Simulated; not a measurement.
Neutral radium, configuration [Rn] 7s2. All-electron calculation, scalar-relativistic Kohn-Sham, r2SCAN, spin-unpolarised, spherical densities, finite nucleus; meta-GGA in the generalised Kohn-Sham scheme; Fermi nuclear charge, rms radius 5.7211 fm; hard spherical wall at 5 bohr. Program: a radial shooting solver on a logarithmic mesh with Libxc functionals.

Normalised radial functions P(r) = r R(r), r in bohr:

```
   r/bohr * 5s, o 6s (the largest magnitude, 1.42, reaches the edge; | marks zero, & curves that meet)
0.0006578                             |o*
0.0008774                             |o*
  0.00117                             |o *
 0.001561                             |o *
 0.002082                             | o *
 0.002777                             | o *
 0.003703                             | o  *
 0.004939                             | o  *
 0.006588                             | o  *
 0.008786                             | o *
  0.01172                             |o *
  0.01563                             o*
  0.02085                          * o|
   0.0278                       *   o |
  0.03708                     *    o  |
  0.04946                       *  o  |
   0.0665                            *o
  0.08869                             |  o   *
   0.1183                             |    o     *
   0.1578                             | o  *
   0.2104                    *    o   |
   0.2807             *         o     |
   0.3744                        *   o|
   0.4993                             |       o       *
   0.6659                             |        o                 *
   0.8882                            o|                    *
    1.185               o             |         *
     1.58            o                |  *
    2.107                o            *
    2.811                       o     *
    3.749                           o *
        5                             &
```

5s: eigenvalue -240.75 eV, 4 radial nodes at r = 0.0167, 0.0680, 0.176, 0.402 bohr, <r> = 0.734 bohr, 90 % of the charge inside 1.04 bohr. 6s: eigenvalue -30.911 eV, 5 radial nodes at r = 0.0166, 0.0678, 0.174, 0.387, 0.860 bohr, <r> = 1.70 bohr, 90 % of the charge inside 2.44 bohr.

Timing: the run behind this took 0.15 s (wall time) on one thread (processor not recorded).
